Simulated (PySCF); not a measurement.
**A search over the determinants of GeAt⁺**

Unrestricted PBE0; Ge cc-pVDZ-PP with ECP10, At cc-pVDZ-PP with ECP60; scalar-relativistic core potentials (PySCF 2.14). Outer shells of the fragments: Ge+ 3d10 4s2 4p1; At 5d10 6s2 6p5.

Followed along the bond (rough minima from three points):

```csv
2Ms+1,unpaired,⟨S²⟩ at the start,R at minimum (Å),Te (eV)
1,none,0.00,2.51,0.00
3,π ↑↑,2.00,none in the scan,≤ 2.28
```

Solutions found at the starting distance of 2.685 Å, counted from the lowest of them; the search is not exhaustive and high or unbound solutions are not listed, so other states can lie among these:

```
2Ms+1  unpaired   term  E (eV)  ⟨S²⟩  ⟨Lz²⟩  μ (D)
    1      none    ¹Σ⁺    0.00  0.00   0.00  -5.79
    3      π ↑↑  mixed    2.21  2.00   2.01  -2.35
    3      π ↑↑  mixed    2.38  2.00   2.01  -2.50
    1      π ↑↓  mixed    2.40  1.01   2.01  -2.54
    3  σ ↑, π ↑     ³Π    2.79  2.01   1.01  -4.23
    1  σ ↓, π ↑  mixed    3.02  1.01   1.01  -4.13
    3  σ ↑, π ↑     ³Π    4.40  2.00   1.01  -3.48
    1  σ ↓, π ↑  mixed    4.52  1.01   1.01  -3.59
    3      σ ↑↑    ³Σ⁺    4.67  2.00   0.00  -4.84
    1    π ↑↑↓↓  mixed    7.27  2.01   4.02   3.76
```

A term symbol is given only where ⟨S²⟩ and ⟨Lz²⟩ are close to those of a pure state; real π, δ and φ orbitals otherwise mix terms. A positive dipole points towards At; it is taken about the centre of mass and depends on that origin.

These are scalar-relativistic numbers at best; spin–orbit coupling would shift them, the dissociation energy most. Counting both spins, an empty level lies below a filled one in some of these solutions, because spin and occupation are held.

Cost: the PySCF run behind this (2 atoms in its input) needed 7.4 s on one thread (processor not recorded).
